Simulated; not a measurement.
The gradient vanishes at this geometry of TiH2 (point group C∞v).

```xyz
3

Ti     0.1880     0.0028    -0.0038
H      1.9266     0.0285    -0.0387
H     -2.1145    -0.0313     0.0425
```
Charge 0, spin multiplicity 5.

Q: Is this stationary point a minimum or a saddle point for frozen-core MP2/def2-TZVP, unrestricted? Give the evidence from the Hessian.

A: Minimum. Vibrational wavenumbers (cm⁻¹): 320, 388, 388, 1643. At this level the state lies 2.74 eV above the end found at multiplicity 3. At this point <S²> of the reference = 6.01. Frozen core orbitals: 5, fewer than the noble-gas cores hold.
